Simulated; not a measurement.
Reactions of `[SiH3]BOCS`.

Computed with an electronic-structure code on PBE0-D4/def2-TZVP structures; ΔE is electronic, products minus reactants. CCSD(T)/CBS adds triple-zeta CCSD(T) − MP2 to the extrapolated MP2 energy (def2 sets, frozen cores). This one scheme is used for every species. DFT in def2-TZVPP. Elements past krypton have def2 core potentials. For Ge, I outer-core shells are correlated without core-valence functions, which leaves a few kJ/mol of doubt a bond. Scalar relativity is left out up to krypton. Each species was taken in one conformer, which may not be the lowest. Close contacts that the SMILES don't draw, and that count in the energies: H···B 1.28 Å in `B[SiH2]CB[SiH3]`; S···Al 2.56 Å in `[CH3][AlH][O]CS`.

| reaction | CCSD(T)/CBS(def2) (kcal/mol) |
| --- | --- |
| `[SiH3]BOCS` + `O[SiH2]S` → `OB[SiH3]` + `SCO[SiH2]S` | 1.1 |
| `[SiH3]BOCS` + `[CH3][Ge]([F])([F])[Cl]` → `[CH3][Ge]([F])([SiH3])[Cl]` + `FBOCS` | -27.4 |
| `[SiH3]BOCS` + `B[SiH2][CH2][AlH][CH3]` → `B[SiH2]CB[SiH3]` + `[CH3][AlH][O]CS` | -17.6 |
| `[SiH3]BOCS` + `C=N` → `C=NB[SiH3]` + `OCS` | 5.0 |
| `[SiH3]BOCS` + `N=C=CN` → `N=C=CNB[SiH3]` + `OCS` | -2.4 |
| `[SiH3]BOCS` + `CN[SiH3]` → `CN([SiH3])B[SiH3]` + `OCS` | 0.8 |
| `[SiH3]BOCS` + `C[SiH](Cl)I` → `C[SiH]([SiH3])I` + `SCOBCl` | ? |
| `[SiH3]BOCS` + `[SiH3][SiH2]S` → `[SiH3][SiH2]SCS` + `OB[SiH3]` | ? |

Q: Fill in the missing values. (Best estimate.)

A: the program gave: `[SiH3]BOCS` + `C[SiH](Cl)I` → `C[SiH]([SiH3])I` + `SCOBCl`: -4.1 kcal/mol; `[SiH3]BOCS` + `[SiH3][SiH2]S` → `[SiH3][SiH2]SCS` + `OB[SiH3]`: -7.8 kcal/mol.

Largest T1 diagnostic: 0.017, for `C=NB[SiH3]`.

Wall-clock times of runs on species here (5 to 15 atoms): PBE0-D4/def2-TZVPP single point (22 runs), 0.8 to 7.5 s each on 2 to 4 threads, plus one NVIDIA H100 GPU for one of the runs; CCSD(T)/def2-TZVPP single point (22 runs), 2.5 s to 20 min each on 2 to 4 threads, plus one NVIDIA H100 GPU for one of the runs. They ran on various AMD EPYC, Arm Neoverse and Intel Xeon processors (where recorded). Some hosts and some GPUs were shared, and the program was a development build.
